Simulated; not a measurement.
Results of a calculation; reference values are marked as such.
Fl I, 114 electrons, occupied as [Rn] 5f14 6d10 7s2 7p2 (a chosen configuration; the ground configuration is not known). Code: a radial shooting solver on a logarithmic mesh with Libxc functionals. Model: scalar-relativistic Kohn-Sham, Wu-Cohen GGA, spin-unpolarised, spherical densities, finite nucleus; Fermi nuclear charge, rms radius 6.1 fm (estimated from 0.836 A^(1/3) + 0.57 fm).

Radial electron density D(r) = 4 pi r^2 rho(r):

```
   r/bohr * D(r) (the largest magnitude, 241, reaches the edge; | marks zero)
 0.001609 |                         *
 0.002233 |                               *
 0.003076 |                                     *
  0.00427 |                                        *
  0.00588 |                                        *
 0.008162 |                                     *
  0.01124 |                                  *
   0.0156 |                                     *
  0.02149 |                                               *
  0.02983 |                                                      *
  0.04141 |                                               *
  0.05703 |                                           *
  0.07917 |                                                    *
    0.109 |                                                *
   0.1513 |                                     *
   0.2084 |                                          *
   0.2893 |                           *
   0.3984 |                 *
   0.5531 |                *
   0.7617 |         *
    1.057 |     *
    1.456 |  *
    2.021 |*
    2.806 *
    3.864 *
    5.364 *
    7.387 *
    10.26 *
```

D(r) has 5 maxima, at r = 0.00493, 0.0301, 0.0885, 0.207, 0.475 bohr, and minima at 0.0118, 0.0535, 0.150, 0.392 bohr, inside which lie 1.77, 10.43, 30.25, 62.87 electrons.

The calculation behind this took 0.18 s on one thread (processor not recorded).
